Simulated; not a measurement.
Reactions of C$_{2}$H$_{8}$BClSi, SMILES `CB[SiH](C)Cl`.

Computed with an electronic-structure code on PBE0-D4/def2-TZVP structures; ΔE is electronic, products minus reactants. CBS: MP2 limit from def2 TZ/QZ plus the TZ coupled-cluster correction, frozen cores. This one scheme is used for every species. Functionals use def2-TZVPP. B3LYP here is the variant with VWN-RPA as its local correlation; programs differ in this. For Br outer-core shells are correlated without core-valence functions, which leaves a few kJ/mol of doubt a bond. Scalar relativity is left out up to krypton. One conformer a species, not always the lowest. Close contacts that the SMILES don't draw, and that count in the energies: Cl···B 2.32 Å in `CB([SiH3])CCl`; Br···B 2.47 Å in `CBCBr`.

```csv
reaction,PBE0-D4 (kJ/mol),B3LYP-D4 (kJ/mol)
`CB[SiH](C)Cl` → `CB([SiH3])CCl`,152,155
`CB[SiH](C)Cl` + `CC[Si]S` → `CC[Si]SC` + `B[SiH](C)Cl`,72,69
`CB[SiH](C)Cl` + `BrCBr` → `C[SiH](Cl)Br` + `CBCBr`,-203,-199
`CB[SiH](C)Cl` + H₂ → `CB[SiH2]C` + HCl,86,87
`CB[SiH](C)Cl` + H–F → `CB[SiH](C)F` + HCl,-20,-30
`CB[SiH](C)Cl` + NH₃ → `CB[SiH](C)N` + HCl,67,64
`CB[SiH](C)Cl` + `N=C=O` → `C[SiH](Cl)N=C=O` + `BC`,-107,-117
`CB[SiH](C)Cl` + H₂ → `C[SiH2]Cl` + `BC`,-29,-35
`CB[SiH](C)Cl` + `N=C(O)Br` → `COC(=N)Br` + `CB[SiH2]Cl`,88,83
`CB[SiH](C)Cl` + SiH₄ → `CB[SiH]([SiH3])Cl` + CH₄,-18,-12
```

Give the CCSD(T)/CBS values in the same order. (Estimate.)

The calculation gave: 156, 69, -210, 87, -25, 64, -118, -35, 87, -8 kJ/mol.

Largest T1 diagnostic: 0.018, for `N=C=O`.

Wall-clock times of runs on species here (2 to 15 atoms): PBE0-D4/def2-TZVPP single point (25 runs), 0.05 to 7 s each; PBE0-D4/def2-TZVP vibrational analysis (20 runs), 0.15 s to 6.8 min each. They ran on 2 to 4 threads of various AMD EPYC, Arm Neoverse and Intel Xeon processors (where recorded). Some hosts were shared, and the program was a development build.
